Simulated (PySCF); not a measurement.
A fit for the ²⁹Si shielding

GIAO PBE0/pcSseg-1 on GFN2-xTB geometries (PySCF 2.14.0 with density-fitted response routines, gas phase, non-relativistic):

```tsv
SMILES	IAO charge (e) of Si	σ(Si) (ppm)
CCC/C(=N/[SiH3])[C@H](C)O	0.722	419.6
C#C/C(=N\[SiH3])[C@@H](C)O	0.754	410.0
COC/C(=N\[SiH3])[C@H](C)O	0.747	412.6
C[C@@H](O)/C(CO)=N/[SiH3]	0.721	417.9
C=CC/C(=N\[SiH3])[C@@H](C)O	0.740	418.3
C[C@@H](O)/C=N/[SiH3]	0.757	405.1
```

**Question.** Fit σ(Si) as a line in the IAO charge of Si. How well does it hold?

**Answer.** σ = 651.9 − 321.6 x, with x in e; correlation -0.88, rms deviation 2.5 ppm, largest 4.3 ppm at `C=CC/C(=N\[SiH3])[C@@H](C)O`. A charge says how many electrons sit at the atom, not how easily they circulate, so such a line holds only within like compounds.

**Question.** A further member, `C[C@H](O)/C(=N\[SiH3])C1CC1`, has x = 0.731. What does the line predict, and what does the calculation give?

**Answer.** The line gives 416.8 ppm; the calculation 416.1 ppm, a difference of -0.7 ppm, within the usual scatter of the fit.

Timing: 7 timed runs behind this (PBE0/pcSseg-1 NMR shielding; inputs of 15 to 24 atoms) took 42 s to 2.1 min of wall time each (median 66 s), on one thread of Arm Neoverse N1 or Arm Neoverse V2. The hosts were shared, so the times are rough.
